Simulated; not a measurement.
Two isomers of CH7ClOSi2: A = `C[SiH](Cl)[SiH2]O`, B = `O[SiH2]C[SiH2]Cl`.

Gas-phase electronic energies from the program, PBE0-D4/def2-TZVP geometries. CBS: MP2 limit from def2 TZ/QZ plus the TZ coupled-cluster correction, frozen cores. Functionals use def2-TZVPP. B3LYP here is the variant with VWN-RPA as its local correlation; programs differ in this. Each species was taken in one conformer, which may not be the lowest.

A:

```xyz
12

C    -1.4227    1.1447    0.6365
Si    0.3742    0.7967    0.2879
Cl    0.8591    1.6451   -1.5561
Si    0.8907   -1.4702   -0.0423
O     0.3390   -1.9088   -1.5368
H    -1.6152    2.2197    0.6370
H    -2.0615    0.6768   -0.1150
H    -1.6948    0.7436    1.6169
H     1.2398    1.4625    1.2978
H     2.3636   -1.6616    0.0892
H     0.2082   -2.3599    0.9318
H     0.5196   -1.2885   -2.2470
```

B:

```xyz
12

O     0.7540   -0.6595    1.9199
Si   -0.7159   -0.6011    1.1726
C    -0.5473   -0.2570   -0.6571
Si    0.7248    1.0382   -1.0540
Cl    0.5901    1.5771   -3.0424
H     1.3023   -1.4339    1.7912
H    -1.4594   -1.8762    1.3724
H    -1.4399    0.5168    1.8221
H    -1.5210    0.0794   -1.0322
H    -0.2944   -1.1755   -1.1968
H     0.5091    2.2674   -0.2547
H     2.0975    0.5242   -0.8410
```

Question: Which is lower in electronic energy at CCSD(T)/CBS, and by how much? (An estimate is asked.)

Answer: Computed: B, by 17.5 kJ/mol.

Question: Give E(B) − E(A) in kJ/mol with PBE-D4, MP2/def2-TZVPP, B3LYP-D4, HF/def2-TZVPP, ωB97M-V, B2PLYP, r2SCAN-D4. (An estimate is asked.)

Answer: The calculation gave: PBE-D4 -1.2, MP2/def2-TZVPP -24.6, B3LYP-D4 -11.0, HF/def2-TZVPP -24.4, ωB97M-V -20.6, B2PLYP -16.8, r2SCAN-D4 -11.5. None reverses the order clearly.

Largest T1 diagnostic: 0.011.

From PBE to PBE0 (25 % exact exchange), in def2-TZVPP and without D4, E(B) − E(A) moves by −5.9 kJ/mol.

Wall times of runs on species here (12 atoms): PBE-D4/def2-TZVPP single point (2 runs), 3.4 to 3.5 s each; PBE0-D4/def2-TZVPP single point (2 runs), 4.7 to 5.5 s each; r2SCAN-D4/def2-TZVPP single point (2 runs), 7 to 7.5 s each; wB97M-V/def2-TZVPP single point (2 runs), 17 s each; PBE0-D4/def2-TZVP relaxation (2 runs), 60 to 67 s each; CCSD(T)/def2-TZVPP single point (2 runs), 4.1 to 4.7 min each. They ran on 4 threads of Arm Neoverse V1 or Arm Neoverse V2. The hosts were shared, and the program was a development build.
